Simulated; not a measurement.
Results of a calculation; reference values are marked as such.
Te II, 51 electrons, occupied as [Kr] 4d10 5s1 5p3 6s1 (not the ground configuration).

Level of theory: non-relativistic Kohn-Sham, PBE, spin-unpolarised, spherical densities, point nucleus; relativity is left out, which matters for an element this heavy (a radial shooting solver on a logarithmic mesh with Libxc functionals).

Energy parts (hartree):
total: -6612.72736
kinetic: 6610.28958
electron-nucleus: -15679.73681
Hartree: 2626.99265
exchange-correlation: -170.27277

Orbitals (lengths in bohr, moments of r in powers of bohr; <r^-3> diverges for s and p1/2; r(90%) holds 90 % of the orbital's charge):
orbital  occ.  eigenvalue (hartree)  <r^-3>  r(90%)
1s          2             -1117.587       -  0.0520
2s          2             -167.7075       -   0.194
2p          6             -157.4045    4602   0.174
3s          2             -33.72270       -   0.492
3p          6             -29.41796   854.2   0.489
3d         10             -21.42361   138.0   0.466
4s          2              -6.12812       -    1.15
4p          6              -4.64608   162.1    1.22
4d         10              -2.14052   19.50    1.47
5s          1              -0.96552       -    2.96
5p          3              -0.63511   17.86    3.50
5d          0              -0.22470   1.009    5.87
6s          1              -0.23793       -    7.26
6p          0              -0.16735   2.808    8.72

The highest occupied level is 6s at -6.474 eV. Summed over all electrons, <r^2> = 72.13 bohr^2, which gives a Langevin (diamagnetic) susceptibility term of -57.1 x 10^-6 cm^3/mol. Virial ratio -V/T = 2.00037.

Timing: the calculation behind this took 0.15 s of wall time on one thread (processor not recorded).
